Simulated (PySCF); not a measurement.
C₃H₆BFO, SMILES B1(CF)OCC1. Heavy atoms are numbered as in [F:1][CH2:2][B:3]1[CH2:4][CH2:5][O:6]1. Hydrogens are named by the atom that carries them.

The structure is a stationary point at B3LYP-D3(BJ)/def2-SVP. This is a generated structure with no PubChem entry under its InChIKey; it may be hypothetical. Other conformers were not sampled.

These are HF/def2-TZVP (PySCF) values and carry that method's errors.

Atomic charges (e), one atom of each kind:

| atom | IAO | meta-Löwdin |
|---|---|---|
| F1 | -0.38 | … |
| C2 (CH2) | -0.06 | 0.03 |
| B3 | 0.54 | … |
| C4 (CH2) | -0.44 | -0.35 |
| C5 (CH2) | 0.04 | … |
| O6 | -0.52 | -0.49 |
| H on C2 | 0.14 | 0.11 |
| H on C4 | 0.14 | … |
| H on C5 | 0.13 | 0.10 |

Problem. Some entries are withheld; supply them. (An estimate is asked for; the answer gives what the named calculation found.)

Solution. 
- F1, meta-Löwdin: -0.38
- B3, meta-Löwdin: 0.45
- C5 (CH2), meta-Löwdin: 0.09
- H on C4, meta-Löwdin: 0.11

Computed Mayer and Wiberg (Löwdin basis) orders of the bonds:
```tsv
bond	Mayer	Wiberg
F1–C2	0.86	1.55
C2–B3	1.01	1.21
B3–C4	1.00	1.16
C4–C5	1.00	1.15
B3–O6	1.26	1.80
C5–O6	0.87	1.23
```
